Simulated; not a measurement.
The californium ion Cf2+, configuration [Hg] 5f10 6p5 6f1 (not the ground configuration).

Calculated with a radial shooting solver on a logarithmic mesh with Libxc functionals: Dirac Kohn-Sham, PBE, spin-unpolarised, spherical densities, point nucleus; open shells fill j = l - 1/2 first.

Energy parts (eV):
part                       energy
total                  -900896.87
kinetic                1150881.85
electron-nucleus      -2367909.61
Hartree                 330803.41
exchange-correlation    -14672.52

Orbitals (lengths in bohr, moments of r in powers of bohr; r(90%) holds 90 % of the orbital's charge):
orbital,occ.,eigenvalue (eV),r(90%),<r>,small-component weight
1s1/2,2,-135475.4,0.0231,0.01237,1.49e-01
2s1/2,2,-25942.51,0.0813,0.05106,3.55e-02
2p1/2,2,-25052.17,0.0700,0.04099,3.56e-02
2p3/2,4,-19778.73,0.0848,0.05209,2.92e-02
3s1/2,2,-6692.645,0.197,0.1334,1.23e-02
3p1/2,2,-6290.517,0.190,0.1249,1.22e-02
3p3/2,4,-5055.109,0.217,0.1448,1.03e-02
3d3/2,4,-4439.970,0.193,0.1244,1.02e-02
3d5/2,6,-4199.385,0.201,0.1301,9.79e-03
4s1/2,2,-1781.245,0.413,0.2884,4.56e-03
4p1/2,2,-1597.221,0.414,0.2858,4.45e-03
4p3/2,4,-1264.980,0.467,0.3240,3.73e-03
4d3/2,4,-978.9593,0.471,0.3182,3.52e-03
4d5/2,6,-919.4376,0.486,0.3293,3.35e-03
4f5/2,6,-542.6161,0.482,0.3132,3.01e-03
4f7/2,8,-526.3061,0.489,0.3185,2.94e-03
5s1/2,2,-421.5512,0.831,0.5896,1.56e-03
5p1/2,2,-346.9514,0.866,0.6091,1.45e-03
5p3/2,4,-262.6577,0.981,0.6900,1.18e-03
5d3/2,4,-154.7128,1.10,0.7588,9.71e-04
5d5/2,6,-142.2277,1.14,0.7867,9.11e-04
5f5/2,6,-26.2235,1.82,1.139,4.70e-04
5f7/2,4,-24.5618,1.89,1.174,4.46e-04
6s1/2,2,-77.5993,1.84,1.298,3.77e-04
6p1/2,2,-55.5361,2.07,1.440,3.03e-04
6p3/2,3,-42.0475,2.43,1.685,2.20e-04
6f5/2,1,-6.2136,8.45,5.852,1.60e-05
6f7/2,0,-6.1805,8.51,5.897,1.64e-05

The highest occupied level is 6f5/2 at -6.214 eV. The density falls to 0.001 e/bohr^3 at r = 3.92 bohr.

Timing: the calculation behind this needed 0.19 s of wall time on one thread (processor not recorded).
